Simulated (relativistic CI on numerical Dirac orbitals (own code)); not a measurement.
Inner-shell lines of Yb45+

These numbers are calculated, not measured: Dirac-Coulomb-Breit CI, orbitals from a KLI potential per configuration, a model potential for QED, unscaled Slater integrals (own radial code, finite nucleus).

Configurations in the expansion (outside the closed core 1s2 2s2 3s2 3p6): 2p6 3d7, 2p5 3d8, 2p5 3d7 4s. Levels of other configurations are missing.

The table holds the strongest lines. The upper levels have an inner-shell vacancy. Auger decay, open to those above the ionisation limit, is not computed, and radiative decays to configurations outside the model are missing too. Absolute energies can be off by a few tenths of a per cent, so close lines can change order. LS names give the leading component, which can be well under half, for lower levels too. Brackets number the levels in order of energy.

```csv
E (eV),Upper,Lower,A (s⁻¹),gA (s⁻¹)
7564.4,2p5 3d8 2G°_7/2 [36],2p6 3d7 2F_7/2 [10],7.23e+14,5.79e+15
7568.9,2p5 3d8 2H°_11/2 [35],2p6 3d7 2H_11/2 [9],4.37e+14,5.25e+15
7569.9,2p5 3d8 4F°_9/2 [23],2p6 3d7 4F_9/2 [1],9.96e+14,9.96e+15
7574.7,2p5 3d8 2D°_5/2 [47],2p6 3d7 2F_7/2 [17],9.31e+14,5.58e+15
7574.7,2p5 3d8 2P°_3/2 [48],2p6 3d7 2D_5/2 [18],1.19e+15,4.77e+15
7574.8,2p5 3d8 2D°_5/2 [26],2p6 3d7 2D_5/2 [3],9.89e+14,5.93e+15
7575.9,2p5 3d8 2G°_7/2 [45],2p6 3d7 2H_9/2 [15],1.13e+15,9.03e+15
7580.5,2p5 3d8 2P°_3/2 [28],2p6 3d7 2D_5/2 [3],1.25e+15,5.02e+15
7582.1,2p5 3d8 2G°_9/2 [40],2p6 3d7 2H_11/2 [9],1.42e+15,1.42e+16
7583.4,2p5 3d8 4S°_3/2 [39],2p6 3d7 4P_5/2 [7],1.44e+15,5.77e+15
7587.5,2p5 3d8 2G°_7/2 [38],2p6 3d7 2H_9/2 [5],1.34e+15,1.07e+16
7588.4,2p5 3d8 4D°_7/2 [25],2p6 3d7 4F_9/2 [1],1.58e+15,1.27e+16
7589.9,2p5 3d8 4D°_5/2 [37],2p6 3d7 4F_7/2 [4],7.64e+14,4.59e+15
8550.9,2p5 3d8 2F°_7/2 [60],2p6 3d7 2D_5/2 [18],5.64e+14,4.51e+15
8559.0,2p5 3d8 2G°_9/2 [50],2p6 3d7 2H_11/2 [9],9.40e+14,9.40e+15
8560.8,2p5 3d8 2F°_5/2 [52],2p6 3d7 2F_7/2 [10],8.29e+14,4.98e+15
8563.2,2p5 3d8 2H°_9/2 [58],2p6 3d7 2H_9/2 [15],6.09e+14,6.09e+15
8567.3,2p5 3d8 2D°_5/2 [59],2p6 3d7 2F_7/2 [17],8.51e+14,5.11e+15
8568.3,2p5 3d8 2D°_3/2 [63],2p6 3d7 2D_3/2 [19],1.47e+15,5.90e+15
8578.5,2p5 3d8 2F°_7/2 [60],2p6 3d7 2H_9/2 [15],8.31e+14,6.65e+15
```

Timing: the run behind this took 0.24 s of wall time on one thread (processor not recorded).
